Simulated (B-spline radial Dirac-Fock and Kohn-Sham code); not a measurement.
Binding energies of Ge²⁺

System: germanium as Ge²⁺, [Ar] 3d10 4s2, inside a Watson sphere of charge -2 and radius 2.7 Å (a model of the Madelung potential; inside it an electron's potential energy is raised by 10.7 eV); nuclear rms radius 4.0742 fm (A = 74).

These are calculated numbers from an atomic code on a B-spline grid; the model is Dirac-Fock ΔSCF + Breit + QED. Correlation and solid-state effects are left out. Energies are counted from the vacuum level.

All terms are in eV, carry their sign (relaxation lowers the binding energy) and add up to the binding energy; ⟨r⟩ is the mean radius of the orbital in the initial state.

| subshell | −ε (Koopmans) | relaxation | Gaunt | retardation | self-energy | vacuum polarisation | binding energy | ⟨r⟩ (bohr) |
| --- | --- | --- | --- | --- | --- | --- | --- | --- |
| 1s | 11195.2 | -48.94 | -16.16 | 1.07 | -8.05 | 0.78 | 11123.9 | 0.047 |
| 2s | 1464.0 | -24.12 | -1.13 | 0.03 | -0.85 | 0.08 | 1438.0 | 0.209 |
| 2p1/2 | 1297.3 | -26.29 | -2.15 | 0.23 | 0.10 | -0.01 | 1269.2 | 0.181 |
| 2p3/2 | 1265.1 | -25.91 | -1.50 | 0.25 | 0.03 | -0.01 | 1238.0 | 0.185 |
| 3s | 210.9 | -5.92 | -0.12 | 0.00 | -0.13 | 0.01 | 204.8 | 0.622 |
| 3p1/2 | 154.1 | -5.84 | -0.23 | 0.03 | 0.02 | 0.00 | 148.1 | 0.640 |
| 3p3/2 | 149.6 | -5.66 | -0.14 | 0.03 | 0.01 | 0.00 | 143.8 | 0.650 |
| 3d3/2 | 53.23 | -5.26 | -0.01 | 0.00 | 0.01 | 0.00 | 47.97 | 0.718 |
| 3d5/2 | 52.58 | -5.19 | 0.02 | 0.00 | 0.01 | 0.00 | 47.42 | 0.723 |
| 4s | 21.79 | -0.25 | -0.01 | 0.00 | -0.01 | 0.00 | 21.53 | 2.000 |

For the deepest level, K (1s), the Breit terms make up -0.136 % of the binding energy, QED -0.065 % and orbital relaxation -0.440 %.

Spin-orbit splittings: 2p 31.25 eV, 3p 4.28 eV, 3d 0.55 eV.
